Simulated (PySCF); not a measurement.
Delta-SCF ions had no search for a lower state. Excitations are Tamm–Dancoff values on a coarser integration grid. The basis has no diffuse functions, so Rydberg states are missing or too high.

## C8H7F3, SMILES `Cc1ccc(C(F)(F)F)cc1` (charge 0, multiplicity 1)

The numbers are results of PySCF 2.14.0 with CAM-B3LYP-D3(BJ)/def2-TZVP // CAM-B3LYP-D3(BJ)/def2-SVP, not measurements.

| Item | Result |
|---|---|
| HOMO | -8.71 eV |
| dipole moment | 3.34 D |
| HOMO–LUMO gap | 8.95 eV |
| LUMO | 0.24 eV |
| S1 excitation (TDA) | 5.42 eV |
| S1 oscillator strength | 0.000 |
| brightest of the four lowest singlets (TDA) | 7.53 eV |
| T1 excitation (TDA) | 4.02 eV |
| S1–T1 gap (TDA) | 1.41 eV |
| vertical ionisation energy (Delta-SCF) | 9.36 eV |
| total energy | -608.6363 Ha |
| cost | very roughly 26 core-minutes |

Bond lengths (Å): C1–C2 1.504, C1–H12 1.099, C1–H13 1.102, C1–H14 1.099, C2–C3 1.398, C2–C11 1.398, C3–C4 1.390, C3–H15 1.093, C4–C5 1.393, C4–H16 1.091, C5–C6 1.501, C5–C10 1.393, C6–F7 1.338, C6–F8 1.340, C6–F9 1.338, C10–C11 1.390, C10–H17 1.091, C11–H18 1.093. Angles (°): C2–C1–H12 111.5, C2–C1–H13 110.7, C2–C1–H14 111.5, H12–C1–H13 107.3, H12–C1–H14 108.3, H13–C1–H14 107.3, C1–C2–C3 120.9, C1–C2–C11 120.9, C3–C2–C11 118.2, C2–C3–C4 121.1, C2–C3–H15 119.4, C4–C3–H15 119.4, C3–C4–C5 119.9, C3–C4–H16 120.4, C5–C4–H16 119.8, C4–C5–C6 120.1, C4–C5–C10 119.8, C6–C5–C10 120.1, C5–C6–F7 111.8, C5–C6–F8 111.7, C5–C6–F9 111.8, F7–C6–F8 106.8, F7–C6–F9 107.6, F8–C6–F9 106.8, C5–C10–C11 119.9, C5–C10–H17 119.8, C11–C10–H17 120.4, C2–C11–C10 121.1, C2–C11–H18 119.4, C10–C11–H18 119.4.
